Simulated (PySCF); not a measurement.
## Spin-rotation constants: SMILES C=C(C)C=C1CC=CC1, C$_{9}$H$_{12}$

Geometry:
```
atom   x (Å)   y (Å)   z (Å)
  C1  -3.050   0.030  -0.939
  C2  -1.918   0.148  -0.242
  C3  -1.953   0.650   1.171
  C4  -0.658  -0.217  -0.870
  C5   0.592  -0.196  -0.402
  C6   1.766  -0.633  -1.249
  C7   2.948  -0.450  -0.349
  C8   2.595   0.011   0.838
  C9   1.115   0.221   0.948
 H10  -4.007   0.286  -0.517
 H11  -3.060  -0.327  -1.955
 H12  -1.554  -0.096   1.855
 H13  -1.363   1.558   1.273
 H14  -2.977   0.871   1.463
 H15  -0.780  -0.563  -1.891
 H16   1.663  -1.675  -1.570
 H17   1.854  -0.027  -2.156
 H18   3.947  -0.682  -0.675
 H19   3.253   0.227   1.662
 H20   0.885   1.266   1.170
 H21   0.694  -0.384   1.755
```

Method: PySCF 2.14.0, GIAO B3LYP/pcSseg-1 magnetisability, rotational g tensor and spin-rotation constants, non-relativistic, gas phase. Geometry: GFN2-xTB.

Question: Give the nuclear spin-rotation constants along the inertial axes (H = +C I·J) beside the isotropic shieldings.

Answer: Rotational constants 4.0922, 0.9527, 0.7841 GHz. A star marks the isotopologue with that one atom substituted, in its own axes.
```csv
atom,isotope,Caa (kHz),Cbb (kHz),Ccc (kHz),mean (kHz),σ (ppm)
H10,1H,0.237,-0.065,-0.094,0.026,26.8
H11,1H,-0.402,0.084,-0.095,-0.138,26.9
H12,1H,-0.329,-0.079,-0.013,-0.141,29.6
H13,1H,-0.329,-0.079,-0.014,-0.141,29.6
H14,1H,0.078,-0.082,-0.094,-0.033,30.0
H15,1H,-0.382,0.100,-0.091,-0.124,25.5
H16,1H,-0.434,-0.040,-0.009,-0.161,28.3
H17,1H,-0.434,-0.039,-0.009,-0.161,28.3
H18,1H,0.355,-0.082,-0.093,0.060,25.9
H19,1H,-0.063,0.015,-0.092,-0.047,25.9
H20,1H,-0.363,-0.055,-0.008,-0.142,28.2
H21,1H,-0.362,-0.055,-0.008,-0.142,28.2
C1,13C*,1.407,0.372,0.140,0.639,61.1
C2,13C*,1.743,0.475,0.110,0.776,29.0
C3,13C*,0.673,0.137,0.133,0.314,156.9
C4,13C*,1.375,0.446,0.142,0.654,47.1
C5,13C*,1.624,0.451,0.145,0.740,32.2
C6,13C*,0.670,0.192,0.172,0.344,134.0
C7,13C*,2.052,0.309,0.130,0.830,44.8
C8,13C*,1.999,0.314,0.137,0.817,44.1
C9,13C*,0.719,0.188,0.148,0.351,139.1
```
For the geometry as given, no vibrational averaging.

The PySCF run behind this (21 atoms in its input) took 29 s of wall time on one thread of AMD EPYC 9R45, with a peak memory of 1 GiB. The host was shared with other jobs, which can slow a run.
